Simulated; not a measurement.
Saddle point of C2H10AlAs, singlet (C₂H₇Al ([CH3][CH2][AlH2]) + AsH₃ → AlAsH₄ ([AlH2][AsH2]) + C₂H₆ (CC); bonds formed: Al1–As7, C2–H6; bonds broken: Al1–C2, H6–As7), PBE0-D4/def2-TZVP structure:

```csv
atom,x (Å),y (Å),z (Å)
Al1,-0.9742,1.0308,-0.1928
C2,0.7894,0.3367,0.7392
C3,0.8048,-1.0563,1.3457
H4,-0.8123,2.5111,-0.7164
H5,-2.2063,0.4013,0.5703
H6,0.2463,-0.0712,-0.6360
As7,-0.4058,-0.6684,-2.2758
H8,1.7498,0.6087,0.2923
H9,0.6184,1.0921,1.5239
H10,0.9382,-1.8222,0.5755
H11,-0.1357,-1.2743,1.8571
H12,1.6153,-1.1807,2.0686
H13,-1.9189,-0.5646,-2.1358
H14,-0.3090,0.6570,-3.0158
```

Energies are electronic, without zero-point energy. Barriers and step energies count from the start structure reached by relaxing down the imaginary mode; all methods use the PBE0-D4 structures, on which another method's saddle can fall below an end. Program: an electronic-structure code. Basis: def2-TZVPP, with def2-QZVPP for the basis limit. Cores are frozen in the correlated methods. Filled d shells of the heavier atoms are correlated. The def2 sets are not built for correlating such inner shells, so the correlated values are less sure here. B3LYP uses VWN-RPA correlation. Extrapolation: Hartree–Fock as exp(−7.88 √X), correlation as X^−2.97.

```json
{"method": "SPW92", "barrier (kJ/mol)": "?", "step energy (kJ/mol)": "-70.1"}
{"method": "PBE-D4", "barrier (kJ/mol)": "60.6", "step energy (kJ/mol)": "-73.0"}
{"method": "BLYP-D4", "barrier (kJ/mol)": "78.6", "step energy (kJ/mol)": "-67.9"}
{"method": "r2SCAN-D4", "barrier (kJ/mol)": "67.0", "step energy (kJ/mol)": "-74.9"}
{"method": "B97M-V", "barrier (kJ/mol)": "90.0", "step energy (kJ/mol)": "-68.1"}
{"method": "PBE0-D4", "barrier (kJ/mol)": "73.0", "step energy (kJ/mol)": "-77.0"}
{"method": "B3LYP-D4", "barrier (kJ/mol)": "?", "step energy (kJ/mol)": "-71.8"}
{"method": "r2SCAN0-D4", "barrier (kJ/mol)": "?", "step energy (kJ/mol)": "-78.1"}
{"method": "BHLYP-D4", "barrier (kJ/mol)": "105.0", "step energy (kJ/mol)": "-75.8"}
{"method": "CAM-B3LYP-D4", "barrier (kJ/mol)": "97.1", "step energy (kJ/mol)": "-71.2"}
{"method": "wB97X-V", "barrier (kJ/mol)": "98.0", "step energy (kJ/mol)": "-73.0"}
{"method": "wB97M-V", "barrier (kJ/mol)": "96.7", "step energy (kJ/mol)": "-70.6"}
{"method": "B2PLYP", "barrier (kJ/mol)": "92.2", "step energy (kJ/mol)": "-74.9"}
{"method": "PBE-QIDH", "barrier (kJ/mol)": "84.0", "step energy (kJ/mol)": "-79.0"}
{"method": "RPA on PBE", "barrier (kJ/mol)": "96.4", "step energy (kJ/mol)": "-69.4"}
{"method": "HF", "barrier (kJ/mol)": "150.2", "step energy (kJ/mol)": "-82.7"}
{"method": "MP2", "barrier (kJ/mol)": "84.8", "step energy (kJ/mol)": "-75.5"}
{"method": "CCSD", "barrier (kJ/mol)": "105.5", "step energy (kJ/mol)": "-74.6"}
{"method": "CCSD(T)", "barrier (kJ/mol)": "95.0", "step energy (kJ/mol)": "-73.6"}
```

Q: Fill in the withheld barriers. (An estimate is asked for; the value comes from the calculation.)

A: By the calculation: SPW92 41.7; B3LYP-D4 87.6; r2SCAN0-D4 77.1 kJ/mol. Each is the energy of the saddle less that of the start structure, by the same method.

For comparison, the barrier by CCSD(T) at an estimated basis limit (MP2 extrapolated from triple and quadruple zeta, plus CCSD(T) − MP2 in triple zeta) is 90.3 kJ/mol.

No T1 diagnostic of these runs exceeds 0.011.

Labels in which every atom is bracketed show which atoms are joined, not bond orders.

For scale, one of the runs: CCSD(T)/def2-TZVPP, 292 basis functions, launched by `dft run in.yaml --threads 8 --pin off --events-out ev --progress --plain --max-ram 19148MiB`. The run took 3.3 min on 8 CPU threads of an Arm Neoverse V1 (shared host), with 9.1 GiB of host memory at its peak.
